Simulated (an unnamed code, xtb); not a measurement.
# C3H3FSe: which of two conformers lies lower

We compare a, `C=CC(F)=[Se]`, a singlet, with b, `C=CC(F)=[Se]`, a singlet. Both are isolated molecules in the gas phase, relaxed with r2SCAN-D4/def2-SVP.

a (Å):

```yaml
atoms:
  - { symbol: C, position_ang: [0.5431, -1.4061, 0.6484] }
  - { symbol: C, position_ang: [0.1087, -0.3587, 1.3725] }
  - { symbol: C, position_ang: [0.1991, 1.0340, 0.9562] }
  - { symbol: F, position_ang: [-0.3194, 1.8340, 1.8955] }
  - { symbol: Se, position_ang: [0.8633, 1.7259, -0.5299] }
  - { symbol: H, position_ang: [1.0058, -1.2515, -0.3320] }
  - { symbol: H, position_ang: [0.4418, -2.4267, 1.0259] }
  - { symbol: H, position_ang: [-0.3549, -0.5108, 2.3546] }
```

b (Å):

```yaml
atoms:
  - { symbol: C, position_ang: [0.5599, -0.0886, -0.1248] }
  - { symbol: C, position_ang: [-0.6760, 0.2544, 0.2923] }
  - { symbol: C, position_ang: [-1.8855, -0.2379, -0.3350] }
  - { symbol: F, position_ang: [-1.6488, -1.0608, -1.3620] }
  - { symbol: Se, position_ang: [-3.5431, 0.1549, 0.1402] }
  - { symbol: H, position_ang: [0.7036, -0.7662, -0.9707] }
  - { symbol: H, position_ang: [1.4494, 0.3040, 0.3746] }
  - { symbol: H, position_ang: [-0.8283, 0.9311, 1.1373] }
```

Energies in hartree; the thermal terms are from r2SCAN-D4/def2-SVP harmonic frequencies (ideal gas, rigid rotor, one conformer each, 298.15 K, 1 atm) and include the zero-point energy:

|  | a | b |
| --- | --- | --- |
| E, CCSD(T)/def2-SVP | −2614.976805 | −2614.979459 |
| E, MP2/def2-SVP | −2614.921433 | −2614.923983 |
| E, MP2/def2-TZVPP | −2615.655894 | −2615.658163 |
| zero-point energy | 0.050898 | 0.051231 |
| H(298 K) − E | 0.057164 | 0.057444 |
| G(298 K) − E | 0.020701 | 0.021221 |

Correct the CCSD(T) difference for the basis set by the MP2 change, then work out ΔE, ΔE₀, ΔH and ΔG for a → b in kJ/mol (1 Eh = 2625.50 kJ/mol) and the equilibrium ratio [b]/[a].

1. Differences b − a: CCSD(T) −0.002654, MP2 in the small set −0.002550, MP2 in the large set −0.002269 Eh.
2. ΔE = −0.002654 + (−0.002269 − (−0.002550)) = −0.002373 Eh = −6.23 kJ/mol.
3. ΔE₀ = ΔE + ΔZPE = −0.002373 + (+0.000333) Eh = −5.36 kJ/mol.
4. ΔH = ΔE + (+0.000280) Eh = −5.50 kJ/mol.
5. ΔG = ΔE + (+0.000520) Eh = −4.87 kJ/mol, so ΔS = (ΔH − ΔG)/T = −2.1 J/(mol K).
6. kT = 0.9442 mEh, so K = [b]/[a] = exp(−ΔG/kT) = exp(+1.96) ≈ 7.1.

Structure b is favoured at this temperature. An error of 4 kJ/mol in ΔG would change K by a factor of 5. Mirror images and further conformers aren't counted.

Other levels gave ΔE = −7.8 (r2SCAN-D4/def2-SVP); −7.1 (HF/def2-SVP); −6.7 (MP2/def2-SVP); −7.0 (CCSD(T)/def2-SVP) kJ/mol. The correlated steps freeze 13 core orbitals; the filled d shell of Se is correlated, in a basis made for valence electrons. Programs: unnamed code.

The unnamed code was a development build.
